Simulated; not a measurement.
Reaction (hydrogenolysis of a C–C bond): `BC(=O)CO` + H₂ → `BC=O` + CH₃OH

Program: an electronic-structure code. Geometries: PBE0-D4/def2-TZVP. ΔE: electronic, gas phase. CCSD(T)/CBS is the MP2 limit (def2-TZVPP, def2-QZVPP) plus CCSD(T) − MP2 in def2-TZVPP, frozen cores. This one scheme is used for every species. DFT in def2-TZVPP. Each species was taken in one conformer, which may not be the lowest. Close contacts that the SMILES don't draw, and that count in the energies: O···B 1.73 Å in `BC(=O)CO`.

```tsv
level	ΔE (kJ/mol)
BLYP-D4	-3.1
r2SCANh	6.3
SCS-MP2/def2-TZVPP	-1.8
HF/CBS(def2)	-30.9
```

Problem. What does CCSD(T)/CBS give? (An estimate is asked.)

Solution. The program gave: +0.8 kJ/mol. The listed levels differ from it by -3.9, 5.5, -2.6, -31.7 kJ/mol.

Problem. What do rigid-rotor, harmonic-oscillator terms from PBE0-D4/def2-TZVP frequencies (298.15 K, 1 bar) make of the CCSD(T)/CBS value? (Best estimate.)

Solution. The calculation gave: ΔZPE = +15.8 kJ/mol, ΔH = +16.2 kJ/mol, ΔS = 74 J/(mol·K), ΔG = -5.9 kJ/mol.

Largest T1 diagnostic among the species: 0.021, so the coupled-cluster value is less sure than usual.

Leaving LDA and LC-ωPBE aside and taking each functional with its dispersion term where it has one, the values, not all of them listed here, spread over 18.0 kJ/mol, from B2PLYP to revPBE-D4. LDA lies +29.4 kJ/mol from PBE without D4. The D4 term adds +10.3 kJ/mol with B3LYP and +5.5 kJ/mol with PBE0; it sums over pairs of atoms, weighted by their polarisabilities, and B3LYP, whose exchange is more repulsive, gets the larger term.

B3LYP here is the variant with VWN-RPA as its local correlation; programs differ in this.

CCSD(T)/CBS has its own doubt, a few kJ/mol and more with outer-core shells, so smaller differences from it don't rank the levels.

Wall-clock times of runs on species here (2 to 10 atoms): revPBE-D4/def2-TZVPP single point (4 runs), 0.1 to 2.9 s each; PBE0-D4/def2-TZVPP single point (4 runs), 0.05 to 3.9 s each; LC-wPBE/def2-TZVPP single point (2 runs), 1.2 to 4 s each; CCSD(T)/def2-TZVPP single point (4 runs), 0.1 s to 3.3 min each; MP2/def2-QZVPP single point (2 runs), 5.5 to 35 s each; CCSD(T)/def2-QZVPP single point (2 runs), 0.15 to 87 s each. They ran on 2 threads of Arm Neoverse V1 (where recorded). Some hosts were shared with other jobs. The program was a development build.
